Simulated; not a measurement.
C2H6BNSe, SMILES `CBNC=[Se]`, relaxed with RKS PBE0-D4/def2-TZVP from a PBE-D4/def2-SVP geometry. The force threshold is 0.005 eV/Å; the program also tests the step.

Charge 0, multiplicity 1.

Start:

```xyz
11

C    -0.869    1.293    0.325
B     0.018    0.583   -0.755
N     0.655   -0.696   -0.580
C     0.625   -1.524    0.510
Se    1.450   -3.103    0.628
H    -0.985    0.782    1.300
H    -1.883    1.462   -0.101
H    -0.469    2.314    0.511
H     0.214    1.102   -1.840
H     1.216   -1.082   -1.350
H     0.027   -1.131    1.352
```

Question: How much energy does the relaxation release, and in how many steps? (An estimate is asked.)

Answer: The calculation gave: 1.07 kcal/mol, in 6 steps, 1 of them rejected.

Question: Which bonds change most? (Best estimate.)

Answer: The calculation gave: B2–H9 from 1.218 to 1.197 Å; C4–H11 from 1.106 to 1.086 Å; C1–H7 from 1.113 to 1.096 Å; C1–H8 from 1.113 to 1.096 Å.

Question: Give the relaxed structure. (Best estimate.)

Answer: the program gave:
```xyz
11

C    -0.861    1.279    0.323
B     0.019    0.577   -0.753
N     0.652   -0.692   -0.583
C     0.618   -1.502    0.501
Se    1.429   -3.067    0.640
H    -0.976    0.769    1.280
H    -1.861    1.448   -0.092
H    -0.462    2.281    0.516
H     0.209    1.090   -1.817
H     1.206   -1.072   -1.341
H     0.029   -1.111    1.326
```

Wall-clock times of runs on this molecule (11 atoms): PBE0-D4/def2-SVP single point, 4.7 s; PBE0-D4/def2-TZVP relaxation, 37 s; PBE0-D4/def2-TZVP vibrational analysis, 7.5 min. They ran on 4 threads of Arm Neoverse V2 (where recorded). Some hosts were shared with other jobs. The program was a development build.
